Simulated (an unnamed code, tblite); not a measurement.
Removing and adding an electron: Cu(PH3)(SMe) (CH₆CuPS). Total charge 0; singlet. Geometry: PBE0-D4/def2-SVP. The unnamed code, gas phase; energy differences of separate SCF runs; the oxidised species was run as a doublet alone; the reduced species was run as a doublet alone.

Cartesian coordinates in Å:
```
Cu -0.5605 0.1017 -0.5674
P -1.7884 1.7689 0.1533
H -2.4523 1.6761 1.4053
H -2.9028 2.1807 -0.6231
H -1.2068 3.0501 0.3458
S 0.5996 -1.5349 -1.3406
C 1.8661 -1.7597 -0.0419
H 2.4932 -0.8654 0.0933
H 2.5246 -2.5843 -0.3544
H 1.4274 -2.0332 0.9297
```

The xTB rows come from tblite.

| level | −HOMO (eV) | vertical IE (eV) | −LUMO (eV) | vertical EA (eV) | HOMO–LUMO gap (eV) | IE − EA (eV) | remarks |
| --- | --- | --- | --- | --- | --- | --- | --- |
| GFN1-xTB | 9.69 | 12.92 | 6.90 | 3.79 | 2.80 | 9.13 | – |
| GFN2-xTB | 8.51 | 11.88 | 6.81 | 4.15 | 1.70 | 7.73 | – |
| PBE-D4/def2-TZVP | 4.30 | 7.29 | 1.71 | – | 2.59 | – | – |
| PBE-D4/def2-TZVPD | 4.44 | – | 1.88 | -0.20 | 2.56 | – | HOMO above zero (-1 doublet) |
| r2SCAN-D4/def2-TZVP | 4.46 | 7.25 | 1.51 | – | 2.96 | – | – |
| r2SCAN-D4/def2-TZVPD | 4.57 | – | 1.66 | -0.26 | 2.91 | – | HOMO above zero (-1 doublet) |
| PBE0-D4/def2-TZVP | 5.28 | 7.27 | 0.88 | – | 4.40 | – | – |
| PBE0-D4/def2-TZVPD | 5.39 | – | 1.09 | -0.32 | 4.30 | – | HOMO above zero (-1 doublet) |

   A HOMO above zero means that the electron is unbound at that level or that self-interaction error raises the level; the energy of removing that electron tells which. Raw xTB energy differences between charge states are shifted by several eV; the methods need an empirical correction for them. A negative affinity means that the extra electron isn't bound; its size then hangs on the basis.

Cost: timed runs behind this (inputs of 10 atoms), wall time on Arm Neoverse V2. Of these: PBE0-D4/def2-TZVP single point in the unnamed code (2 runs), 2.5 to 5.5 s each on 4 threads; r2SCAN-D4/def2-TZVP single point in the unnamed code (2 runs), 3.5 to 7.5 s each on 4 threads; r2SCAN-D4/def2-TZVPD single point in the unnamed code (2 runs), 4.9 to 27 s each on 4 threads. Each time covers all that its run computed. The hosts were shared, and the unnamed code was a development build.
